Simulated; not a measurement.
Born–Oppenheimer molecular dynamics of Cl3H3OSi (8 atoms, charge 0, multiplicity 1). It starts at the highest image of a converged band. Of that band: Neighbouring images differ by up to 1.7 eV, so the band resolves the path poorly. A vibrational analysis at the climbing image gives one clearly imaginary mode, 1403i cm⁻¹: a first-order saddle point.

Theory: RKS B3LYP-D4/def2-SVP.

```yaml
ensemble: NVE (velocity Verlet)
time_step: 0.5 fs
steps_asked: 200
starting_velocities_drawn_for: 100 K
seed: 10047
```

Frames 5 fs apart, positions in Å, forces in eV/Å.

Velocities at 35 fs (Å/ps):

```
Si -4.35 7.05 -2.45
O 1.59 -3.12 -9.24
H 23.69 3.87 55.55
Cl -3.84 -4.93 4.16
Cl -2.35 4.34 -2.07
Cl 4.60 0.66 3.57
H 73.30 -64.12 -35.31
H 55.03 -89.19 -4.61
```

```xyz
8
Properties=species:S:1:pos:R:3:forces:R:3 time_fs=35 energy_less_start_eV=-1.659 T=2238
Si 0.031 -0.094 0.080 0.43 -0.68 -4.33
O 0.035 -0.304 1.645 0.36 -0.43 2.16
H -0.366 0.549 1.888 -0.01 -0.16 1.10
Cl 1.844 0.420 -0.880 -0.74 -0.71 0.67
Cl -1.086 1.563 -0.110 -0.94 1.53 -0.33
Cl -1.041 -1.535 -1.037 0.92 0.41 0.73
H 2.080 -2.868 0.301 0.25 0.08 -0.41
H 1.684 -2.952 0.928 -0.26 -0.06 0.41
8
Properties=species:S:1:pos:R:3:forces:R:3 time_fs=40 energy_less_start_eV=-1.970 T=2638
Si 0.010 -0.061 0.051 0.05 -0.28 -2.23
O 0.043 -0.318 1.620 0.28 -0.16 2.36
H -0.203 0.445 2.195 0.27 -0.84 -0.60
Cl 1.823 0.393 -0.858 -0.29 -0.49 0.35
Cl -1.101 1.590 -0.121 -0.95 1.54 -0.37
Cl -1.015 -1.531 -1.017 0.67 0.20 0.50
H 2.392 -3.202 0.210 0.37 0.20 -0.61
H 2.012 -3.380 0.820 -0.38 -0.17 0.60
8
Properties=species:S:1:pos:R:3:forces:R:3 time_fs=45 energy_less_start_eV=-1.979 T=2652
Si -0.010 -0.031 0.004 -0.14 -0.22 1.52
O 0.056 -0.337 1.623 0.32 -0.62 -0.17
H 0.017 0.192 2.441 0.01 -0.08 -0.97
Cl 1.800 0.363 -0.833 0.38 -0.20 -0.10
Cl -1.122 1.627 -0.135 -0.80 1.27 -0.39
Cl -0.985 -1.525 -0.993 0.24 -0.17 0.12
H 2.716 -3.514 0.093 -0.77 -0.58 1.24
H 2.323 -3.824 0.736 0.76 0.61 -1.25
8
Properties=species:S:1:pos:R:3:forces:R:3 time_fs=50 energy_less_start_eV=-1.871 T=2512
Si -0.031 -0.003 -0.031 -0.18 -0.16 3.72
O 0.073 -0.367 1.623 -0.30 -0.80 -2.88
H 0.230 -0.042 2.498 0.19 0.69 0.25
Cl 1.779 0.331 -0.808 1.02 0.10 -0.50
Cl -1.149 1.673 -0.152 -0.49 0.74 -0.31
Cl -0.953 -1.520 -0.969 -0.24 -0.58 -0.28
H 2.997 -3.855 0.043 0.44 0.53 -0.75
H 2.674 -4.232 0.584 -0.45 -0.52 0.74
8
Properties=species:S:1:pos:R:3:forces:R:3 time_fs=55 energy_less_start_eV=-1.876 T=2519
Si -0.053 0.025 -0.036 -0.11 0.03 3.66
O 0.088 -0.405 1.591 -0.12 0.11 -0.59
H 0.472 -0.179 2.471 -0.38 0.13 -1.62
Cl 1.766 0.301 -0.787 1.33 0.35 -0.72
Cl -1.179 1.724 -0.171 -0.12 0.15 -0.18
Cl -0.923 -1.520 -0.947 -0.61 -0.78 -0.55
H 3.298 -4.180 -0.040 0.11 0.18 -0.19
H 3.004 -4.653 0.466 -0.11 -0.17 0.19
8
Properties=species:S:1:pos:R:3:forces:R:3 time_fs=60 energy_less_start_eV=-1.985 T=2660
Si -0.077 0.052 -0.011 -0.14 0.22 1.51
O 0.096 -0.445 1.540 -1.14 -0.21 -0.62
H 0.696 -0.240 2.241 0.66 0.49 0.40
Cl 1.760 0.272 -0.770 1.17 0.53 -0.66
Cl -1.210 1.776 -0.191 0.25 -0.40 0.00
Cl -0.896 -1.524 -0.928 -0.79 -0.64 -0.63
H 3.599 -4.488 -0.126 -0.51 -1.15 0.91
H 3.334 -5.091 0.350 0.50 1.15 -0.91
8
Properties=species:S:1:pos:R:3:forces:R:3 time_fs=65 energy_less_start_eV=-1.885 T=2530
Si -0.102 0.081 0.026 -0.50 0.53 -1.83
O 0.097 -0.485 1.491 1.20 0.20 3.12
H 0.934 -0.233 1.960 -1.11 -0.30 -0.44
Cl 1.763 0.247 -0.758 0.73 0.66 -0.40
Cl -1.239 1.825 -0.210 0.55 -0.82 0.19
Cl -0.875 -1.532 -0.913 -0.85 -0.29 -0.64
H 3.873 -4.858 -0.166 0.35 1.15 -0.67
H 3.689 -5.464 0.188 -0.35 -1.15 0.67
8
Properties=species:S:1:pos:R:3:forces:R:3 time_fs=70 energy_less_start_eV=-1.607 T=2171
Si -0.131 0.115 0.049 -0.86 0.12 -2.98
O 0.109 -0.524 1.482 0.78 0.51 2.45
H 1.036 -0.266 1.636 0.00 -0.41 0.95
Cl 1.771 0.227 -0.749 0.24 0.77 -0.12
Cl -1.265 1.869 -0.229 0.73 -1.07 0.33
Cl -0.860 -1.543 -0.903 -0.88 0.08 -0.64
H 4.165 -5.188 -0.238 -0.02 -0.10 0.04
H 4.027 -5.879 0.057 0.02 0.10 -0.04
8
Properties=species:S:1:pos:R:3:forces:R:3 time_fs=75 energy_less_start_eV=-1.448 T=1967
Si -0.167 0.149 0.049 0.02 -1.06 -1.31
O 0.133 -0.554 1.507 0.34 1.40 0.55
H 1.096 -0.393 1.523 0.01 -0.41 0.93
Cl 1.780 0.212 -0.740 -0.22 0.84 0.01
Cl -1.286 1.906 -0.246 0.74 -1.16 0.39
Cl -0.851 -1.553 -0.897 -0.90 0.38 -0.57
H 4.449 -5.517 -0.298 -0.14 -1.39 0.38
H 4.372 -6.293 -0.085 0.14 1.39 -0.38
8
Properties=species:S:1:pos:R:3:forces:R:3 time_fs=80 energy_less_start_eV=-1.355 T=1848
Si -0.202 0.173 0.037 1.76 -2.08 0.55
O 0.162 -0.563 1.542 0.03 1.68 -0.61
H 1.146 -0.616 1.610 -0.94 0.15 0.06
Cl 1.788 0.202 -0.732 -0.60 0.88 0.01
Cl -1.301 1.935 -0.260 0.68 -1.21 0.43
Cl -0.848 -1.560 -0.895 -0.94 0.57 -0.44
H 4.729 -5.920 -0.344 0.02 1.63 -0.23
H 4.721 -6.633 -0.242 -0.02 -1.63 0.23
8
Properties=species:S:1:pos:R:3:forces:R:3 time_fs=85 energy_less_start_eV=-1.184 T=1625
Si -0.222 0.181 0.029 2.79 -2.39 1.40
O 0.184 -0.547 1.568 -2.55 2.09 -1.27
H 1.087 -0.802 1.725 0.83 0.15 -0.24
Cl 1.792 0.199 -0.723 -0.84 0.89 -0.03
Cl -1.312 1.955 -0.271 0.71 -1.37 0.49
Cl -0.851 -1.564 -0.896 -0.95 0.63 -0.34
H 5.013 -6.262 -0.403 0.03 -0.45 0.01
H 5.066 -7.034 -0.385 -0.03 0.45 -0.01
8
Properties=species:S:1:pos:R:3:forces:R:3 time_fs=90 energy_less_start_eV=-1.190 T=1635
Si -0.219 0.169 0.033 2.67 -1.86 1.29
O 0.180 -0.502 1.578 -0.79 1.26 -0.67
H 1.060 -0.922 1.765 -1.04 0.86 -0.74
Cl 1.790 0.201 -0.715 -0.80 0.84 -0.11
Cl -1.318 1.966 -0.278 0.87 -1.66 0.56
Cl -0.860 -1.563 -0.899 -0.91 0.56 -0.32
H 5.291 -6.626 -0.452 0.20 -1.28 -0.14
H 5.417 -7.414 -0.538 -0.20 1.28 0.14
```

Of the whole run (100 fs, mean temperature of the second half 2135 K): The conserved energy stayed within 0.2 meV per atom of its start (net change -0.09 meV per atom), so the integration is sound. The kinetic energy rose, since the run started high on the potential surface and went downhill. It ends in pieces (Cl3HOSi + H2), so much of that is their flight and rotation, not heat. A run of 0.1 ps of so small a system gives no equilibrium averages. The orbitals stay closed-shell, which can raise the energy where a bond breaks towards radicals; this wasn't checked here.

Time of the run: 6.6 min on 2 threads of Arm Neoverse V2, with other jobs on the host, peak memory 0.23 GiB.
